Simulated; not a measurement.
All-electron atom: Ta2+ in [Kr] 4d10 4f14 5s2 5p4 5d3 5f2 (not the ground configuration).

Calculated with a radial shooting solver on a logarithmic mesh with Libxc functionals: scalar-relativistic Kohn-Sham, SCAN, spin-polarised, spherical densities, finite nucleus; open shells are filled with parallel spins first (spin-orbit coupling, left out, can overturn this in heavy ions); meta-GGA in the generalised Kohn-Sham scheme; Fermi nuclear charge, rms radius 5.3507 fm.

Energy parts (Ry):
part                       energy
total                 -31199.4337
kinetic                34270.7777
electron-nucleus      -76874.9187
Hartree                12035.2710
exchange-correlation    -630.5637

Orbitals (lengths in bohr, moments of r in powers of bohr; <r^-3> diverges for s and p1/2):
orbital	occ.	eigenvalue (Ry)	<r^-3>	<1/r>
1s up	1	-4959.041	-	85.41
1s down	1	-4959.025	-	85.41
2s up	1	-856.0294	-	19.98
2s down	1	-856.0110	-	19.98
2p up	3	-750.2719	18750	18.15
2p down	3	-750.2484	18750	18.15
3s up	1	-198.8600	-	7.402
3s down	1	-198.8503	-	7.401
3p up	3	-167.2003	4166	6.842
3p down	3	-167.1866	4165	6.841
3d up	5	-130.2036	536.8	6.460
3d down	5	-130.1823	536.7	6.460
4s up	1	-42.95505	-	3.131
4s down	1	-42.92211	-	3.129
4p up	3	-32.52352	956.7	2.850
4p down	3	-32.49299	955.5	2.849
4d up	5	-19.12731	105.4	2.530
4d down	5	-19.08432	105.6	2.532
4f up	7	-4.37578	17.31	2.008
4f down	7	-4.28079	17.66	2.030
5s up	1	-8.01544	-	1.222
5s down	1	-7.74103	-	1.238
5p up	3	-5.42844	140.9	1.045
5p down	1	-5.08505	147.6	1.064
5d up	3	-2.36447	9.562	0.7596
5f up	2	-0.55614	0.2332	0.2801

The highest occupied level is 5f up at -7.567 eV. The electron density at the nucleus is 1.394e+06 e/bohr^3 (large components only). The spin density at the nucleus is -15.10 e/bohr^3 (1s -1.55, 2s 0.15, 3s 3.58, 4s 7.87, 5s -25.15). Spin moment in Bohr magnetons: 7. The density falls to 0.001 e/bohr^3 at r = 5.27 bohr. Summed over all electrons, <r^2> = 76.62 bohr^2, which gives a Langevin (diamagnetic) susceptibility term of -60.7 x 10^-6 cm^3/mol.

Empty levels of this run are not shown, since the potential may be unsettled where no density lies.

The run behind this took 0.39 s (wall time) on one thread (processor not recorded).
